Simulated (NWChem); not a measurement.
```
         SMILES  formula       geometry optimised at
-  ------------  -------  --------------------------
A  C[O][Cd][SH]  CH4CdOS         PBE-D3(BJ)/def2-SVP
B   C=C1C=CN=C1    C5H5N  B3LYP/6-31G* (spherical d)
C  [SeH][Mg][I]   MgHSeI         PBE-D3(BJ)/def2-SVP
D  [CH3][Mg][F]   CH3FMg               PBE0/def2-SVP
```

### Question
Rank by dipole moment, lowest first, as NWChem gives it at PBE/def2-SVP; def2 core potentials past Kr. Flexible species stand in one conformer each, which need not be the lowest.

### Answer
C (0.74 D), A (1.15 D), D (2.04 D), B (2.78 D)
